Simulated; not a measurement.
Co3+, 24 electrons, occupied as [Ar] 3d6. Method: non-relativistic Kohn-Sham, XLYP, spin-polarised, spherical densities, point nucleus; open shells are filled with parallel spins first; computed with a radial shooting solver on a logarithmic mesh with Libxc functionals.

Local quantities along the radius. ELF = 1/(1 + alpha^2) is the electron localisation function; alpha = (tau - tau_W)/tau_unif compares the Pauli kinetic energy density with that of the uniform gas (summed over spins).

```
   r/bohr * ELF (the largest magnitude, 1, reaches the edge; | marks zero)
 0.002666 |                                                      *
 0.003006 |                                                      *
 0.003389 |                                                      *
 0.003821 |                                                      *
 0.004309 |                                                      *
 0.004858 |                                                      *
 0.005477 |                                                      *
 0.006176 |                                                      *
 0.006963 |                                                      *
 0.007851 |                                                      *
 0.008852 |                                                      *
 0.009981 |                                                      *
  0.01125 |                                                      *
  0.01279 |                                                      *
  0.01442 |                                                      *
  0.01626 |                                                      *
  0.01833 |                                                      *
  0.02067 |                                                      *
   0.0233 |                                                      *
  0.02628 |                                                      *
  0.02963 |                                                     *
   0.0334 |                                                     *
  0.03766 |                                                    *
  0.04246 |                                                  *
  0.04788 |                                               *
  0.05398 |                                         *
  0.06086 |                                *
  0.06862 |                        *
  0.07737 |                 *
  0.08724 |               *
  0.09836 |               *
   0.1109 |                   *
    0.125 |                          *
    0.141 |                                  *
    0.159 |                                       *
   0.1792 |                                           *
   0.2021 |                                            *
   0.2278 |                                           *
   0.2569 |                                       *
   0.2896 |                              *
   0.3266 |                  *
   0.3682 |          *
   0.4151 |          *
   0.4681 |               *
   0.5278 |                          *
   0.5998 |                                    *
   0.6763 |                                         *
   0.7625 |                                           *
   0.8597 |                                          *
   0.9694 |                                        *
    1.093 |                                   *
    1.232 |                            *
    1.389 |                    *
    1.567 |            *
    1.766 |      *
    1.991 |  *
    2.245 |*
    2.532 |*
    2.854 *
    3.218 *
    3.629 *
```

On this mesh the ELF has minima near r = 0.087, 0.42 bohr, which separate the shells, and maxima near 0.20 (0.82), 0.76 (0.79).

Cost: the run behind this took 0.15 s (wall time) on one thread (processor not recorded).
